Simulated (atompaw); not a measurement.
**Varying the PAW (atompaw) potential for Nd (Z = 60)**

Base potential:

Nd, PAW, made with atompaw 4.2.0.5 (LDA (PW92), scalar-relativistic). Core [Kr] 4d10 5s2, reference 4f3 5p6 5d1 6s2 6p0. Waves: 6s (bound): rc 3.00 bohr; 6s channel at 0.3 Ry: rc 3.00 bohr; 5p (bound): rc 2.00 bohr; 6p (bound, empty): rc 2.40 bohr; 5d (bound): rc 3.00 bohr; 5d channel at 2.5 Ry: rc 3.00 bohr; 4f (bound): rc 0.85 bohr; 4f channel at 1.2 Ry: rc 0.85 bohr. Local part: troulliermartins scheme with l = 4 at 0 Ry, radius 2.55 bohr. Core correction: smooth core density matched at 2.35 bohr. Augmentation charge: sinc compensation charge, radius 2.85 bohr; PAW radius 3.00 bohr; waves and projectors: custom rrkj vanderbiltortho.

Cutoffs, loose and tight: the cutoffs (Ry, on a coarse ladder) from which the occupation-weighted sum of valence levels, in a spherical-Bessel basis at the reference potential, stays within 10 and 1 mRy of its value at 400 Ry. They see the waves, projectors and local potential, not the compensation charge or the core. A dash means not determined.

A true bound ghost makes a file unfit for plane-wave use even where its test errors are small: the radial tests pick states by their node count and pass the ghost by.

| change | outcome | cutoff, loose | cutoff, tight | bound ghosts |
| --- | --- | --- | --- | --- |
| base | generated, no UPF (negative core plus compensation charge) | 200 Ry | 300 Ry | s |
| functional PBE | generated, no UPF (negative core plus compensation charge) | 200 Ry | 300 Ry | s |
| local potential troulliermartins scheme with l = 4 at 0 Ry, radius 1.60 bohr | failed: atompaw: The overlap operator has at least one negative eigenvalue! | – | – | – |
| core [Kr] 4d10, valence charge 14; reference 4f4 5s2 5p6 5d0 6s0 6p0; waves now 5s (bound): rc 2.65 bohr; 6s (bound): rc 2.85 bohr; 5p (bound): rc 2.65 bohr; 6p (bound): rc 2.85 bohr; 5d (bound): rc 2.85 bohr; 5d channel at -0.35 Ry: rc 2.85 bohr; 4f (bound): rc 1.50 bohr; 4f channel at 0.6 Ry: rc 1.50 bohr; local potential troulliermartins scheme with l = 4 at 0 Ry, radius 2.45 bohr; core correction smooth core density matched at 2.15 bohr; augmentation sinc compensation charge, radius 2.25 bohr; PAW radius 2.85 bohr; waves and projectors: custom rrkj vanderbiltortho | failed: atompaw: The overlap operator has at least one negative eigenvalue! | – | – | – |
| augmentation sinc compensation charge, radius 2.85 bohr; PAW radius 3.00 bohr; waves and projectors: custom rrkj gramschmidtortho | generated, no UPF (negative core plus compensation charge) | 200 Ry | 300 Ry | s |
| all radii scaled by about 0.88 (s 2.64, p 1.76, d 2.64, f 0.74 bohr); local potential troulliermartins scheme with l = 4 at 0 Ry, radius 2.24 bohr; augmentation sinc compensation charge, radius 2.50 bohr; PAW radius 2.64 bohr; waves and projectors: custom rrkj vanderbiltortho; core correction smooth core density matched at 2.06 bohr | failed: atompaw: The overlap operator has at least one negative eigenvalue! | – | – | – |
| augmentation besselshape compensation charge, radius 2.85 bohr; PAW radius 3.00 bohr; waves and projectors: custom rrkj vanderbiltortho | generated, no UPF (negative core plus compensation charge) | 200 Ry | 300 Ry | s |
| augmentation sinc compensation charge, radius 2.84 bohr; PAW radius 3.00 bohr; waves and projectors: custom rrkj vanderbiltortho | generated, no UPF (negative core plus compensation charge) | 200 Ry | 300 Ry | s |
| wave 6p (bound): rc 2.40 bohr becomes 6p (bound): rc 1.84 bohr | generated, no UPF (negative core plus compensation charge) | 200 Ry | 300 Ry | s |

(1) What comes out with this change to the base: wave 4f (bound): rc 0.85 bohr becomes 4f (bound): rc 2.00 bohr?

Answers

(1) outcome: generated; cutoff, loose: 30 Ry; cutoff, tight: 50 Ry; bound ghosts: s.

Time and hardware: 10 timed runs behind this (3 unconverged or failed) lasted 8.7 to 23 s of wall time each (median 20 s), on one thread (processor not recorded).
